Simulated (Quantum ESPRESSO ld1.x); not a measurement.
ld1.x (Quantum ESPRESSO 7.5) input

```
 &input
    atom='Rn',
    iswitch=1,
    rel=2,
    dft='REVPBE',
    config='[Xe] 4f14 5d9 6s2 6p4 6d1 7s0 5f0',
    rel_dist='energy',
    verbosity='high',
    lsmall=.true.,
    prefix='ld1',
    max_out_wfc=37,
    file_charge='ld1.rho',
 /
```

Command: `OMP_NUM_THREADS=1 ld1.x < ld1.in > ld1.out`

Output (excerpt):

```
     Program LD1 v.7.5 starts

     --------------------------- All-electron run ----------------------------

     dirac relativistic calculation

     atomic number is 86.00
     dft =REVPBE   lsd =0 sic =0 latt =0  beta=0.20 tr2=1.0E-14
     Exchange-correlation= REVPBE
                           (   1   4   4   4   0   0   0)
     mesh =2133 r(mesh) =  99.64887 a.u. xmin = -8.00 dx = 0.00800
     1 Ry =  13.60569312 eV, c = 137.03599908

     n l j   nl                  e(Ry)          e(Ha)          e(eV)
     Spin orbit split results
     1 0 0.5 1S 1( 2.00)   -7238.692059307   -3619.346029654 -98487.4227708
     2 0 0.5 2S 1( 2.00)   -1318.596624521    -659.298312261 -17940.4210263
     2 1 0.5 2P 1( 2.00)   -1268.315196247    -634.157598123 -17256.3073434
     2 1 1.5 2P 1( 4.00)   -1066.078095015    -533.039047508 -14504.7314059
     3 0 0.5 3S 1( 2.00)    -324.962525447    -162.481262724  -4421.3403977
     3 1 0.5 3P 1( 2.00)    -302.249517019    -151.124758510  -4112.3141751
     3 1 1.5 3P 1( 4.00)    -256.502888773    -128.251444386  -3489.8995898
     4 0 0.5 4S 1( 2.00)     -79.105964563     -39.552982282  -1076.2914780
     4 1 0.5 4P 1( 2.00)     -69.110053707     -34.555026853   -940.2901825
     4 1 1.5 4P 1( 4.00)     -57.610271947     -28.805135973   -783.8276808
     3 2 1.5 3D 1( 4.00)    -219.821696032    -109.910848016  -2990.8265380
     3 2 2.5 3D 1( 6.00)    -210.248592855    -105.124296427  -2860.5778339
     5 0 0.5 5S 1( 2.00)     -16.858390506      -8.429195253   -229.3700878
     5 1 0.5 5P 1( 2.00)     -13.229517393      -6.614758696   -179.9967538
     5 1 1.5 5P 1( 4.00)     -10.800262461      -5.400131230   -146.9450567
     4 2 1.5 4D 1( 4.00)     -41.488627337     -20.744313668   -564.4815316
     4 2 2.5 4D 1( 6.00)     -39.346700740     -19.673350370   -535.3391357
     4 3 2.5 4F 1( 6.00)     -18.303661634      -9.151830817   -249.0340032
     4 3 3.5 4F 1( 8.00)     -17.785639513      -8.892819757   -241.9859532
     5 2 1.5 5D 1( 4.00)      -5.571884525      -2.785942263    -75.8093510
     5 2 2.5 5D 1( 5.00)      -5.233755326      -2.616877663    -71.2088689
     6 0 0.5 6S 1( 2.00)      -3.270115703      -1.635057852    -44.4921907
     6 1 0.5 6P 1( 2.00)      -2.319802411      -1.159901206    -31.5625197
     6 1 1.5 6P 1( 2.00)      -1.957188017      -0.978594009    -26.6288995
     6 2 1.5 6D 1( 1.00)      -0.904069069      -0.452034534    -12.3004863
     6 2 2.5 6D 1( 0.00)      -0.874306995      -0.437153497    -11.8955527
     7 0 0.5 7S 1( 0.00)      -0.932455085      -0.466227543    -12.6866977
     5 3 2.5 5F 1( 0.00)      -0.632133390      -0.316066695     -8.6006129
     5 3 3.5 5F 1( 0.00)      -0.617858537      -0.308929269     -8.4063937
     Averaged results
     1 0     1S 1( 2.00)   -7238.692059307   -3619.346029654 -98487.4227708
     2 0     2S 1( 2.00)   -1318.596624521    -659.298312261 -17940.4210263
     2 1     2P 1( 6.00)   -1133.490462092    -566.745231046 -15421.9233851
     3 0     3S 1( 2.00)    -324.962525447    -162.481262724  -4421.3403977
     3 1     3P 1( 6.00)    -271.751764855    -135.875882428  -3697.3711182
     4 0     4S 1( 2.00)     -79.105964563     -39.552982282  -1076.2914780
     4 1     4P 1( 6.00)     -61.443532534     -30.721766267   -835.9818480
     3 2     3D 1(10.00)    -214.077834125    -107.038917063  -2912.6773155
     5 0     5S 1( 2.00)     -16.858390506      -8.429195253   -229.3700878
     5 1     5P 1( 6.00)     -11.610014105      -5.805007052   -157.9622891
     4 2     4D 1(10.00)     -40.203471378     -20.101735689   -546.9960941
     4 3     4F 1(14.00)     -18.007648994      -9.003824497   -245.0065461
     5 2     5D 1( 9.00)      -5.369007006      -2.684503503    -73.0490617
     6 0     6S 1( 2.00)      -3.270115703      -1.635057852    -44.4921907
     6 1     6P 1( 4.00)      -2.078059482      -1.039029741    -28.2734396
     6 2     6D 1( 1.00)      -0.886211824      -0.443105912    -12.0575261
     7 0     7S 1( 0.00)      -0.932455085      -0.466227543    -12.6866977
     5 3     5F 1( 0.00)      -0.623976331      -0.311988166     -8.4896305

     final scf error:  9.6E-15 reached in  29 iterations

     Etot =  -47237.315120 Ry,  -23618.657560 Ha, -642696.413478 eV

     Ekin =   56080.525800 Ry,   28040.262900 Ha,  763014.424206 eV
     Encl = -120282.896926 Ry,  -60141.448463 Ha,-1636532.183521 eV
     Eh   =   17812.460258 Ry,    8906.230129 Ha,  242350.868037 eV
     Exc  =    -847.404252 Ry,    -423.702126 Ha,  -11529.522200 eV
```

Run on one thread of a shared host, so times are rough (Intel(R) Xeon(R) Processor @ 2.60GHz): 0.76 s of CPU time, 1.3 s wall, 29 iterations on 2133 mesh points.
